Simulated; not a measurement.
Basis sets compared for SiHMe2I (C2H7ISi). Total charge 0; singlet. Geometry PBE-D4/def2-SVP. The program on 4 threads of Arm Neoverse V1 on a shared host; times are rough, and most runs start from earlier orbitals.

Cartesian coordinates in Å:
```
Si -0.274 0.112 -0.601
H -1.270 1.080 -1.178
C -1.075 -0.959 0.723
H -1.951 -1.504 0.319
H -1.418 -0.322 1.566
H -0.353 -1.702 1.116
C 1.247 1.021 0.034
H 1.713 1.627 -0.768
H 2.003 0.304 0.412
H 0.960 1.700 0.865
I 0.419 -1.358 -2.489
```

In the def2 sets I takes a core potential; there is no spin–orbit coupling.

Binding counts from free atoms (Si triplet, H doublet, C triplet, I doublet) in the same basis, without a counterpoise term.

```
           level  functions  energy (Eh)  HOMO (eV)  LUMO (eV)  binding per atom (eV)  wall time
 PBE-D4/def2-SVP        107    -667.2525      -6.12      -0.92                   3.66      1.1 s
PBE0-D4/def2-SVP        107    -667.3302      -7.29      -0.08                   3.64      1.4 s
```

Question: Estimate the rows for PBE-D4/def2-TZVP, PBE0-D4/def2-TZVP (with forces).

Answer: 
```csv
level,functions,energy (Eh),HOMO (eV),LUMO (eV),binding per atom (eV),wall time
PBE-D4/def2-TZVP,191,-667.4556,-6.25,-1.07,3.66,1.8 s
PBE0-D4/def2-TZVP (with forces),191,-667.5286,-7.38,-0.21,3.63,3.9 s
```
